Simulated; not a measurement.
Reactions of `O[SiH2][CH2][SnH3]`.

Calculated with an electronic-structure code (gas phase, PBE0-D4/def2-TZVP geometries, no zero-point term in ΔE). CCSD(T)/CBS is the MP2 limit (def2-TZVPP, def2-QZVPP) plus CCSD(T) − MP2 in def2-TZVPP, frozen cores. This one scheme is used for every species. No spin–orbit coupling; open shells (•) take unrestricted orbitals. Elements past krypton have def2 core potentials. For Ge, Sn outer-core shells are correlated without core-valence functions, which leaves a few kJ/mol of doubt a bond. Scalar relativity is left out up to krypton. Each species was taken in one conformer, which may not be the lowest.

Task: Order these by ΔE at CCSD(T)/CBS, lowest first. (An estimate is asked.)
A. `O[SiH2][CH2][SnH3]` + H₂S → `[SH][SnH3]` + `C[SiH2]O`
B. `O[SiH2][CH2][SnH3]` + H₂O → `OC[SiH2]O` + `[SnH4]`
C. `O[SiH2][CH2][SnH3]` → `[CH2][SiH2]O`• + `[SnH3]`•
D. `O[SiH2][CH2][SnH3]` → `[CH3][SnH2][SiH2]O`
E. `O[SiH2][CH2][SnH3]` + `BN` → `BN[SiH2]O` + `[CH3][SnH3]`
F. `O[SiH2][CH2][SnH3]` + `C#[C][GeH3]` → `O[SiH2]C#[C][GeH3]` + `[CH3][SnH3]`
G. `O[SiH2][CH2][SnH3]` + H₂O → `[OH][SnH3]` + `C[SiH2]O`

Result: A (-64.7 kJ/mol), E (-45.9 kJ/mol), F (-29.5 kJ/mol), G (-17.3 kJ/mol), D (-4.7 kJ/mol), B (+119.1 kJ/mol), C (+314.7 kJ/mol).

Largest T1 diagnostic: 0.015, for `[SnH3]`•.

Wall times of runs on species here (3 to 12 atoms): PBE0-D4/def2-TZVPP single point (16 runs), 0.2 to 3.9 s each; PBE0-D4/def2-TZVP vibrational analysis (14 runs), 0.8 s to 2.7 min each. They ran on 2 to 4 threads of various AMD EPYC, Arm Neoverse and Intel Xeon processors (where recorded). Some hosts were shared, and the program was a development build.
